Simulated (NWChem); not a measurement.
Species: C$_{2}$H$_{9}$BO; SMILES of its parts BC.OC

```xyz
13

B      0.7325    -0.7936    -0.3346
H      0.8225    -0.5576    -1.5316
H      1.7906    -1.1181     0.1878
C     -0.5422    -1.6534     0.1200
H     -0.6728    -1.7220     1.2160
H     -0.3879    -2.6897    -0.2270
H     -1.5040    -1.3291    -0.3147
C     -0.5228     1.5535    -0.1713
O      0.5609     0.7541     0.2898
H     -1.4927     1.1112     0.0999
H     -0.4346     1.5891    -1.2632
H     -0.4308     2.5678     0.2421
H      0.5506     0.6834     1.2533
```
Atoms are numbered in this order, from 1.

Program: NWChem. Geometry: optimised at PBE0/def2-SVP. Hybrids' shares of exact exchange are those that their runs print; pure functionals count as 0. The functionals differ in more than this share.

| row | share of exact exchange | highest occupied level (eV) |
|---|---|---|
| PBE/def2-SVP | 0.00 | -6.15 |
| HCTH/407/def2-SVP | 0.00 | -6.35 |
| B3LYP/def2-SVP | 0.20 | withheld |
| PW6B95/def2-SVP | 0.28 | -7.66 |
| BHandHLYP/def2-SVP | 0.50 | -8.91 |

**Question.** Fit a straight line of the last column on the one before it, predict the withheld value, and compare with the run.

**Answer.** 
1. Means of the 4 shown rows: x = 0.195, y = -7.268. Slope Σ(x − x̄)(y − ȳ)/Σ(x − x̄)² = -0.9312/0.1763 = -5.282; intercept -6.238.
2. The shown rows scatter about the line by 0.078 (root mean square); the largest residual is -0.11, at HCTH/407/def2-SVP.
3. At x = 0.20 (B3LYP/def2-SVP; inside the shown range) the line gives -7.29.
4. The run gives -7.35, -0.06 from the line, 0.8 times the scatter.
